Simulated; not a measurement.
Reactions of CH$_{5}$BFN (`CB(N)F`).

Program: an electronic-structure code. Geometries: PBE0-D4/def2-TZVP. ΔE: electronic, gas phase. CCSD(T)/CBS is the MP2 limit (def2-TZVPP, def2-QZVPP) plus CCSD(T) − MP2 in def2-TZVPP, frozen cores. This one scheme is used for every species. Functionals use def2-TZVPP. For Se outer-core shells are correlated without core-valence functions, which leaves a few kJ/mol of doubt a bond. Scalar relativity is left out up to krypton. One conformer a species, not always the lowest. Close contacts that the SMILES don't draw, and that count in the energies: S···B 2.43 Å in `CB(F)C(O)S`.

| reaction | CCSD(T)/CBS(def2) (eV) |
| --- | --- |
| `CB(N)F` + CH₃SH → `CSB(N)F` + CH₄ | -0.58 |
| `CB(N)F` + `CC(O)S` → `CB(F)C(O)S` + CH₃NH₂ | 1.79 |
| `CB(N)F` + H₂ → `NBF` + CH₄ | ? |
| `CB(N)F` + `C=CN[SiH2]Cl` → `C=CN(C)[SiH2]Cl` + `NBF` | ? |
| `CB(N)F` + `N[SiH2]C=[Se]` → `CB(N)C=[Se]` + `N[SiH2]F` | -0.32 |
| `CB(N)F` + H–F → `NB(F)F` + CH₄ | -1.39 |
| `CB(N)F` + H₂O → `CB(O)F` + NH₃ | -0.20 |
| `CB(N)F` + CH₄ → `CB(C)N` + H–F | ? |
| `CB(N)F` + H₂O → `CB(N)O` + H–F | 0.25 |
| `CB(N)F` + CH₃OH → `COB(C)F` + NH₃ | -0.20 |

Problem. Fill in the missing values. (Best estimate.)

Solution. The calculation gave: `CB(N)F` + H₂ → `NBF` + CH₄: -0.21 eV; `CB(N)F` + `C=CN[SiH2]Cl` → `C=CN(C)[SiH2]Cl` + `NBF`: +0.71 eV; `CB(N)F` + CH₄ → `CB(C)N` + H–F: +1.44 eV.

Largest T1 diagnostic: 0.014, for `N[SiH2]C=[Se]`.

Wall-clock times of runs on species here (2 to 14 atoms): PBE0-D4/def2-TZVPP single point (23 runs), 0.05 to 9 s each on 2 to 4 threads; PBE0-D4/def2-TZVP vibrational analysis (19 runs), 0.15 s to 3.2 min each on 2 to 4 threads, plus one NVIDIA H100 GPU for one of the runs. They ran on various AMD EPYC, Arm Neoverse and Intel Xeon processors (where recorded). Some hosts and some GPUs were shared, so the times are rough. The program was a development build.
